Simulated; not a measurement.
The first iterations of a band of CH$_{6}$Ge (8 atoms, charge 0, multiplicity 1).

Theory: RKS BHLYP-D4/def2-SVP.

| Item | Value |
| --- | --- |
| movable images | 9 |
| climbing image | yes |
| spring | 5.0 eV/Å² |
| optimiser | quadratic models (default) |
| start path | through a guess of the saddle point |
| force threshold | 0.03 eV/Å |
| iteration limit | 60 |
| end points | relaxed |

Initial state:

```xyz
8
Properties=species:S:1:pos:R:3
Ge 0.182 -0.027 0.360
H -0.256 -0.295 1.805
C 2.130 0.030 0.239
H 2.560 -0.922 0.558
H 2.443 0.224 -0.789
H 2.528 0.822 0.878
H -0.421 1.309 -0.094
H -0.376 -1.142 -0.534
```

Final state:

```xyz
8
Properties=species:S:1:pos:R:3
Ge -0.933 0.083 0.313
H 1.331 -0.230 1.398
C 2.162 -0.049 0.705
H 2.701 -0.986 0.560
H 1.810 0.316 -0.262
H 2.816 0.700 1.154
H -0.537 1.220 -0.718
H -0.561 -1.053 -0.727
```

| iteration | highest image above the first end (eV) | largest band force component (eV/Å) |
| --- | --- | --- |
| 1 | 4.826 | 4.156 |
| 2 | 3.431 | 2.323 |
| 3 | 3.182 | 2.364 |
| 4 | 2.927 | 0.613 |
| 5 | 2.790 | 1.833 |
| 6 | 3.000 | 0.437 |
| 7 | 2.994 | 0.227 |

**Question.** Does the band converge within its limit, and where does its top end?

**Answer.** The run converged. It ended after 21 iterations with the highest image 2.981 eV above the first end. A vibrational analysis at the climbing image gives one clearly imaginary mode, 1331i cm⁻¹: a first-order saddle point. The orbitals stay closed-shell, which can raise the energy where a bond breaks towards radicals; this wasn't checked here.

The run took 7.8 min on 1 thread of Arm Neoverse V1, on a shared host, peak memory 0.15 GiB.
